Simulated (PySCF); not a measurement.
ZnBr2(OMe2)2, C4H12Br2O2Zn (singlet state).
Z-matrix (Å and degrees, PBE0-D3(BJ)/def2-SVP geometry), rows numbered from 1:
```
Zn
Br  1  2.3180
Br  1  2.3172  2  139.82
O   1  2.1112  2  106.02  3  -133.58
C   4  1.4146  1  118.52  2   110.52
C   4  1.4128  1  116.72  2   -32.69
H   5  1.0981  4  106.94  1    35.09
H   5  1.1035  4  110.79  1   -84.40
H   5  1.1025  4  110.04  1   154.47
H   6  1.1025  4  110.97  1    82.09
H   6  1.1028  4  109.93  1  -156.11
H   6  1.0967  4  107.23  1   -36.69
O   1  2.1164  2  103.95  3   133.76
C  13  1.4140  1  119.00  2   -38.59
C  13  1.4138  1  116.75  2   177.83
H  14  1.0980 13  107.05  1    34.81
H  14  1.1036 13  110.78  1   -84.70
H  14  1.1028 13  110.05  1   154.32
H  15  1.1025 13  110.93  1    82.75
H  15  1.1028 13  109.93  1  -155.51
H  15  1.0965 13  107.32  1   -35.91
```

Method used: TDDFT CAM-B3LYP/def2-SVPD, vertical, gas phase, core orbitals frozen in the response in PySCF. The geometry optimisation had not met its thresholds, so the values belong to a structure short of the stationary point. The CAM-B3LYP/def2-SVPD calculation is non-relativistic and has no spin–orbit coupling, an omission that weighs most on bromine.

Computed states:

| state | E (eV) | f |
| --- | --- | --- |
| S1 | 6.29 | 0.051 |
| S2 | 6.33 | 0.0005 |
| S3 | 6.49 | 0.103 |
| S4 | 6.59 | 0.133 |
| S5 | 7.40 | 0.207 |
| S6 | 7.49 | 0.0069 |
| S7 | 7.51 | 0.0076 |
| S8 | 7.54 | 0.0052 |
| S9 | 7.55 | 0.0001 |
| S10 | 7.61 | 0.033 |
| S11 | 7.73 | 0.0058 |
| S12 | 7.73 | 0.0072 |
| S13 | 7.78 | 0.022 |
| S14 | 7.90 | 0.0008 |

Broadening: Gaussians 0.4 eV wide at half height, area fixed by f = 4.319×10⁻⁹ ∫ε dν̃. The width is an assumption, not a result. The curve ends short of the highest state used, and states not computed would add to its high-energy end.

Question: Give the broadened spectrum and its maxima.

Answer: 
```json
{"E (eV)": "5.69", "ε (L mol⁻¹ cm⁻¹)": "7"}
{"E (eV)": "5.74", "ε (L mol⁻¹ cm⁻¹)": "18"}
{"E (eV)": "5.78", "ε (L mol⁻¹ cm⁻¹)": "38"}
{"E (eV)": "5.83", "ε (L mol⁻¹ cm⁻¹)": "89"}
{"E (eV)": "5.88", "ε (L mol⁻¹ cm⁻¹)": "195"}
{"E (eV)": "5.92", "ε (L mol⁻¹ cm⁻¹)": "343"}
{"E (eV)": "5.97", "ε (L mol⁻¹ cm⁻¹)": "649"}
{"E (eV)": "6.01", "ε (L mol⁻¹ cm⁻¹)": "1028"}
{"E (eV)": "6.06", "ε (L mol⁻¹ cm⁻¹)": "1718"}
{"E (eV)": "6.10", "ε (L mol⁻¹ cm⁻¹)": "2475"}
{"E (eV)": "6.15", "ε (L mol⁻¹ cm⁻¹)": "3713"}
{"E (eV)": "6.20", "ε (L mol⁻¹ cm⁻¹)": "5288"}
{"E (eV)": "6.24", "ε (L mol⁻¹ cm⁻¹)": "6783"}
{"E (eV)": "6.29", "ε (L mol⁻¹ cm⁻¹)": "8896"}
{"E (eV)": "6.33", "ε (L mol⁻¹ cm⁻¹)": "10703"}
{"E (eV)": "6.38", "ε (L mol⁻¹ cm⁻¹)": "12933"}
{"E (eV)": "6.43", "ε (L mol⁻¹ cm⁻¹)": "14859"}
{"E (eV)": "6.47", "ε (L mol⁻¹ cm⁻¹)": "15956"}
{"E (eV)": "6.52", "ε (L mol⁻¹ cm⁻¹)": "16520"}
{"E (eV)": "6.56", "ε (L mol⁻¹ cm⁻¹)": "16213"}
{"E (eV)": "6.61", "ε (L mol⁻¹ cm⁻¹)": "14887"}
{"E (eV)": "6.65", "ε (L mol⁻¹ cm⁻¹)": "13205"}
{"E (eV)": "6.70", "ε (L mol⁻¹ cm⁻¹)": "10633"}
{"E (eV)": "6.75", "ε (L mol⁻¹ cm⁻¹)": "7936"}
{"E (eV)": "6.79", "ε (L mol⁻¹ cm⁻¹)": "5948"}
{"E (eV)": "6.84", "ε (L mol⁻¹ cm⁻¹)": "3896"}
{"E (eV)": "6.88", "ε (L mol⁻¹ cm⁻¹)": "2684"}
{"E (eV)": "6.93", "ε (L mol⁻¹ cm⁻¹)": "1735"}
{"E (eV)": "6.98", "ε (L mol⁻¹ cm⁻¹)": "1401"}
{"E (eV)": "7.02", "ε (L mol⁻¹ cm⁻¹)": "1570"}
{"E (eV)": "7.07", "ε (L mol⁻¹ cm⁻¹)": "2344"}
{"E (eV)": "7.11", "ε (L mol⁻¹ cm⁻¹)": "3436"}
{"E (eV)": "7.16", "ε (L mol⁻¹ cm⁻¹)": "5386"}
{"E (eV)": "7.20", "ε (L mol⁻¹ cm⁻¹)": "7351"}
{"E (eV)": "7.25", "ε (L mol⁻¹ cm⁻¹)": "10105"}
{"E (eV)": "7.30", "ε (L mol⁻¹ cm⁻¹)": "12822"}
```

Maxima: 190 nm (6.52 eV), ε about 17000, made up of S3 (41%) and S4 (50%) (ε in L mol⁻¹ cm⁻¹; maxima over ε = 5, shares over 10%). At its high-energy end, 7.30 eV, the curve is still rising (ε about 13000, from S5).

Question: Coming from long wavelengths, where does ε first pass 100 L mol⁻¹ cm⁻¹?

Answer: At about 212 nm (5.84 eV), 0.45 eV below S1.

Question: On this curve, what absorbance would a 10⁻⁵ mol/L sample give at 193 nm over a 1 cm path?

Answer: 193 nm is 6.424 eV, where ε is about 15000 L mol⁻¹ cm⁻¹, so A = ε c l ≈ 0.15 (Beer–Lambert, with the gas-phase spectrum and the assumed width).

Question: What would ε be at 6.52 eV, the highest of these maxima, with half the width (0.2 eV)?

Answer: About 26100 L mol⁻¹ cm⁻¹ against 16500, a factor of about 1.6; a lone state at its own centre would give exactly 2.

Run time: the TDDFT CAM-B3LYP/def2-SVPD run behind this (21 atoms in its input) took 2.7 min (wall time) on 2 threads of Intel Xeon 6975P-C, with a peak memory of 2.8 GiB. The host was shared with other jobs.
